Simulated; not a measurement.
Consider the isomerisation: `F/C=C/C(F)(F)F` → `C=C(F)C(F)(F)F`.

Calculated with an electronic-structure code (gas phase, PBE0-D4/def2-TZVP geometries, no zero-point term in ΔE). CBS: MP2 limit from def2 TZ/QZ plus the TZ coupled-cluster correction, frozen cores. Functionals use def2-TZVPP. B3LYP here is the variant with VWN-RPA as its local correlation; programs differ in this. HSE06 is defined as in plane-wave codes.

```csv
level,ΔE (kJ/mol),difference from CCSD(T)/CBS
LDA (SPW92),7.1,0.0
PBE-D4,8.1,1.0
revPBE-D4,7.3,0.2
BLYP-D4,7.8,0.7
r2SCAN-D4,6.5,-0.6
B97M-V,6.2,-0.9
PBE0-D4,8.2,1.1
r2SCANh-D4,6.8,-0.3
r2SCAN0-D4,7.2,0.1
HSE06-D4,8.3,1.2
BHLYP-D4,8.3,1.2
ωB97X-V,7.5,0.4
ωB97M-V,7.4,0.3
B2PLYP,8.7,1.6
PBE-QIDH,8.6,1.5
PBE,8.8,1.7
revPBE,9.4,2.3
BLYP,9.4,2.3
r2SCAN,6.6,-0.5
PBE0,8.8,1.7
B3LYP,9.2,2.1
r2SCANh,6.9,-0.2
r2SCAN0,7.4,0.3
HSE06,8.8,1.7
CAM-B3LYP,8.6,1.5
LC-ωPBE,8.9,1.8
RPA@PBE/def2-TZVPP,7.0,-0.1
HF/def2-SVP,10.3,3.2
MP2/def2-SVP,8.2,1.1
CCSD/def2-SVP,7.3,0.2
CCSD(T)/def2-SVP,6.8,-0.3
HF/def2-TZVPP,9.5,2.4
MP2/def2-TZVPP,8.2,1.1
CCSD/def2-TZVPP,7.3,0.2
HF/def2-QZVPP,9.5,2.4
MP2/def2-QZVPP,8.3,1.2
SCS-MP2/def2-QZVPP,8.3,1.2
HF/CBS(def2),9.5,2.4
MP2/CBS(def2),8.3,1.2
CCSD/CBS(def2),7.4,0.3
CCSD(T)/CBS,7.1,0
```

Task: What do rigid-rotor, harmonic-oscillator terms from PBE0-D4/def2-TZVP frequencies (298.15 K, 1 bar) make of the CCSD(T)/CBS value? (Estimate.)

Result: the program gave: ΔZPE = -1.0 kJ/mol, ΔH = +5.9 kJ/mol, ΔS = -3 J/(mol·K), ΔG = +6.8 kJ/mol.

Largest T1 diagnostic among the species: 0.012.

Leaving LDA and LC-ωPBE aside and taking each functional with its dispersion term where it has one, the values spread over 2.5 kJ/mol, from B97M-V to B2PLYP.

CCSD(T)/CBS has its own doubt, a few kJ/mol and more with outer-core shells, so smaller differences from it don't rank the levels.

Wall-clock times of runs on species here (9 atoms): BLYP-D4/def2-TZVPP single point (2 runs), 1.7 to 2.7 s each on 2 to 4 threads; PBE0-D4/def2-TZVPP single point (2 runs), 2.5 to 5.5 s each on 2 to 4 threads; B97M-V/def2-TZVPP single point (2 runs), 6 to 11 s each on 2 to 4 threads; CCSD(T)/def2-TZVPP single point (2 runs), 4.6 s to 3.3 min each on 2 to 4 threads, plus one NVIDIA H100 GPU for one of the runs. The processor wasn't recorded. Some GPUs were shared, so the times are rough. The program was a development build.
